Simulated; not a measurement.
All-electron atom: Ce in [Xe] 4f1 5d0.75 6s2 6p0.25 (fractional occupations, a model configuration). Method: Dirac Kohn-Sham, XLYP, spin-unpolarised, spherical densities, finite nucleus; open shells fill j = l - 1/2 first; Fermi nuclear charge, rms radius 4.8771 fm; computed with a radial shooting solver on a logarithmic mesh with Libxc functionals.

Normalised radial functions P(r) = r R(r) (large component), r in bohr:

r,5s1/2,4f5/2,4f7/2
0.001197,0.0404,0.0000,0.0000
0.001635,0.0521,0.0000,0.0000
0.002251,0.0669,0.0000,0.0000
0.0031,0.0846,0.0000,0.0000
0.00427,0.1045,0.0000,0.0000
0.005833,0.1245,0.0000,0.0000
0.008033,0.1420,0.0000,0.0000
0.01106,0.1499,0.0000,0.0000
0.01511,0.1392,0.0001,0.0001
0.02081,0.0979,0.0002,0.0002
0.02866,0.0173,0.0007,0.0007
0.03947,-0.0962,0.0022,0.0021
0.05392,-0.2036,0.0063,0.0060
0.07426,-0.2378,0.0174,0.0167
0.1023,-0.1182,0.0447,0.0432
0.1397,0.1345,0.1027,0.1000
0.1924,0.3440,0.2167,0.2121
0.2649,0.2265,0.4009,0.3942
0.3649,-0.2242,0.6378,0.6295
0.4985,-0.5238,0.8520,0.8438
0.6865,-0.2017,0.9536,0.9479
0.9453,0.5335,0.8848,0.8832
1.291,0.9556,0.6970,0.6993
1.779,0.7881,0.4615,0.4662
2.449,0.3664,0.2546,0.2597
3.373,0.0955,0.1163,0.1203
4.608,0.0133,0.0439,0.0463
6.346,0.0007,0.0120,0.0131
8.739,0.0000,0.0022,0.0025
11.94,0.0000,0.0002,0.0003
16.44,0.0000,0.0000,0.0000

5s1/2: eigenvalue -40.975 eV, 4 radial nodes at r = 0.0302, 0.120, 0.316, 0.753 bohr, <r> = 1.52 bohr, 90 % of the charge inside 2.18 bohr. 4f5/2: eigenvalue -5.988 eV, 0 radial nodes, <r> = 1.10 bohr, 90 % of the charge inside 1.89 bohr. 4f7/2 (empty): eigenvalue -5.656 eV, 0 radial nodes, <r> = 1.11 bohr, 90 % of the charge inside 1.92 bohr.

The calculation behind this took 0.19 s of wall time on one thread (processor not recorded).
